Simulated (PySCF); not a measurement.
CF$_{4}$, charge +1, doublet, geometry from GFN2-xTB (a state made from the parent by changing its charge; the spin is typed, not shown lowest), with bond 3-2 at 2.0 times its length.

Here is a job for PySCF.
```python
from pyscf import gto, scf, dft

mol = gto.M(
    atom='''
F     0.012440   -1.039185   -0.821380
C    -0.000000    0.000000    0.000000
F    -0.345811    2.272553   -1.317126
F    -1.008016   -0.071222    0.856479
F     1.168482   -0.025869    0.623464
''',
    basis='pcseg-1',
    charge=1,
    spin=1,
    verbose=4,
)

mf = dft.UKS(mol)
mf.xc = 'b3lyp'
mf.kernel()
mf.analyze()
```

Problem. What is the nuclear repulsion energy at this geometry? It depends only on the nuclear charges and positions, not on the functional or basis.

Solution. 173.5603 Eh

Problem. Predict the total energy from B3LYP/pcseg-1.

Solution. -436.790630 Ha

The total energy belongs to the state on which the SCF converged, which isn't shown to be the lowest.
